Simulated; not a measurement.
W3+, 71 electrons, occupied as [Xe] 4f14 5d2 5f1 (not the ground configuration). All-electron calculation, scalar-relativistic Kohn-Sham, HCTH/407, spin-polarised, spherical densities, finite nucleus; open shells are filled with parallel spins first (spin-orbit coupling, left out, can overturn this in heavy ions); Fermi nuclear charge, rms radius 5.3658 fm. Program: a radial shooting solver on a logarithmic mesh with Libxc functionals.

Normalised radial functions P(r) = r R(r), r in bohr:

| r | 5s down | 5f up |
|---|---|---|
| 0.001486 | 0.0881 | 0.0000 |
| 0.00173 | 0.0980 | 0.0000 |
| 0.00203 | 0.1093 | 0.0000 |
| 0.002364 | 0.1206 | 0.0000 |
| 0.002774 | 0.1330 | 0.0000 |
| 0.003229 | 0.1450 | 0.0000 |
| 0.00379 | 0.1576 | 0.0000 |
| 0.004412 | 0.1689 | 0.0000 |
| 0.005177 | 0.1795 | 0.0000 |
| 0.006075 | 0.1877 | 0.0000 |
| 0.007073 | 0.1924 | 0.0000 |
| 0.0083 | 0.1926 | 0.0000 |
| 0.009662 | 0.1868 | 0.0000 |
| 0.01134 | 0.1727 | 0.0000 |
| 0.0132 | 0.1502 | 0.0000 |
| 0.01549 | 0.1154 | 0.0000 |
| 0.01803 | 0.0710 | 0.0001 |
| 0.02116 | 0.0125 | 0.0002 |
| 0.02464 | -0.0524 | 0.0003 |
| 0.02891 | -0.1266 | 0.0005 |
| 0.03366 | -0.1961 | 0.0008 |
| 0.0395 | -0.2582 | 0.0013 |
| 0.04635 | -0.2962 | 0.0022 |
| 0.05396 | -0.2973 | 0.0035 |
| 0.06332 | -0.2503 | 0.0058 |
| 0.07372 | -0.1550 | 0.0089 |
| 0.08651 | -0.0077 | 0.0139 |
| 0.1007 | 0.1571 | 0.0206 |
| 0.1182 | 0.3193 | 0.0303 |
| 0.1376 | 0.4181 | 0.0424 |
| 0.1615 | 0.4179 | 0.0583 |
| 0.188 | 0.2945 | 0.0758 |
| 0.2206 | 0.0474 | 0.0957 |
| 0.2589 | -0.2584 | 0.1148 |
| 0.3013 | -0.5110 | 0.1298 |
| 0.3536 | -0.6333 | 0.1390 |
| 0.4117 | -0.5489 | 0.1389 |
| 0.4831 | -0.2488 | 0.1278 |
| 0.5624 | 0.1686 | 0.1064 |
| 0.66 | 0.6278 | 0.0727 |
| 0.7684 | 0.9698 | 0.0311 |
| 0.9017 | 1.1499 | -0.0216 |
| 1.05 | 1.1331 | -0.0793 |
| 1.232 | 0.9581 | -0.1470 |
| 1.434 | 0.7134 | -0.2166 |
| 1.683 | 0.4521 | -0.2926 |
| 1.975 | 0.2464 | -0.3673 |
| 2.299 | 0.1224 | -0.4318 |
| 2.698 | 0.0506 | -0.4867 |
| 3.141 | 0.0161 | -0.5234 |
| 3.686 | 0.0032 | -0.5348 |
| 4.291 | 0.0005 | -0.5025 |
| 5.035 | 0.0001 | -0.4156 |
| 5.862 | 0.0000 | -0.3030 |
| 6.879 | 0.0000 | -0.1910 |
| 8.008 | 0.0000 | -0.1093 |
| 9.398 | 0.0000 | -0.0509 |
| 10.94 | 0.0000 | -0.0194 |
| 12.84 | 0.0000 | -0.0053 |

5s down: eigenvalue -114.59 eV, 4 radial nodes at r = 0.0218, 0.0872, 0.226, 0.531 bohr, <r> = 1.05 bohr, 90 % of the charge inside 1.51 bohr. 5f up: eigenvalue -12.321 eV, 1 radial node at r = 0.847 bohr, <r> = 3.93 bohr, 90 % of the charge inside 5.83 bohr.

Timing: the run behind this took 0.59 s of wall time on one thread of Intel Xeon Platinum 8259CL. The host was shared with other jobs.
